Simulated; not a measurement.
All-electron atom: Ra25+ in [Kr] 4d10 4f14 5s2 5p1.

Method: scalar-relativistic Kohn-Sham, PBEsol, spin-polarised, spherical densities, finite nucleus; open shells are filled with parallel spins first (spin-orbit coupling, left out, can overturn this in heavy ions); Fermi nuclear charge, rms radius 5.7211 fm; computed with a radial shooting solver on a logarithmic mesh with Libxc functionals.

Energy parts (hartree):
part                       energy
total                 -24700.8469
kinetic                28557.6351
electron-nucleus      -60617.0503
Hartree                 7764.1671
exchange-correlation    -405.5988

Orbitals (lengths in bohr, moments of r in powers of bohr; <r^-3> diverges for s and p1/2; r(max) is where P^2 peaks):
orbital  occ.  eigenvalue (hartree)  <r^-3>    r(max)      <r^2>       <r^4>
1s up       1             -3849.252       -  0.008788  0.0002965   2.477e-07
1s down     1             -3849.241       -  0.008788  0.0002965   2.477e-07
2s up       1             -726.8801       -   0.05167   0.004453  0.00003460
2s down     1             -726.8741       -   0.05167   0.004453  0.00003460
2p up       3             -616.6687   39420   0.04363   0.003894  0.00003020
2p down     3             -616.6597   39420   0.04363   0.003894  0.00003020
3s up       1             -197.5908       -    0.1458    0.02849    0.001222
3s down     1             -197.5838       -    0.1458    0.02849    0.001222
3p up       3             -166.5914    9419    0.1474    0.03005    0.001412
3p down     3             -166.5836    9419    0.1474    0.03005    0.001412
3d up       5             -137.8206    1089    0.1202    0.02492    0.001082
3d down     5             -137.8131    1089    0.1202    0.02492    0.001082
4s up       1             -65.31282       -    0.3250     0.1318     0.02480
4s down     1             -65.30007       -    0.3250     0.1318     0.02477
4p up       3             -55.08146    2456    0.3448     0.1514     0.03328
4p down     3             -55.06697    2457    0.3448     0.1513     0.03322
4d up       5             -44.15678   258.8    0.3477     0.1642     0.04112
4d down     5             -44.13945   259.0    0.3477     0.1640     0.04097
4f up       7             -32.36736   57.66    0.3032     0.1626     0.04575
4f down     7             -32.34764   57.76    0.3031     0.1621     0.04542
5s up       1             -29.46225       -    0.6594     0.5052      0.3462
5s down     1             -29.36430       -    0.6584     0.5044      0.3455
5p up       1             -25.85725   730.3    0.7149     0.5929      0.4790
5p down     0             -25.75247   732.0    0.7141     0.5927      0.4793

The highest occupied level is 5p up at -703.61 eV. The electron density at the nucleus is 4.843e+06 e/bohr^3 (large components only). Spin moment in Bohr magnetons: 1. Summed over all electrons, <r^2> = 7.207 bohr^2, which gives a Langevin (diamagnetic) susceptibility term of -5.71 x 10^-6 cm^3/mol.

Run time: the run behind this needed 0.28 s (wall time) on one thread (processor not recorded).
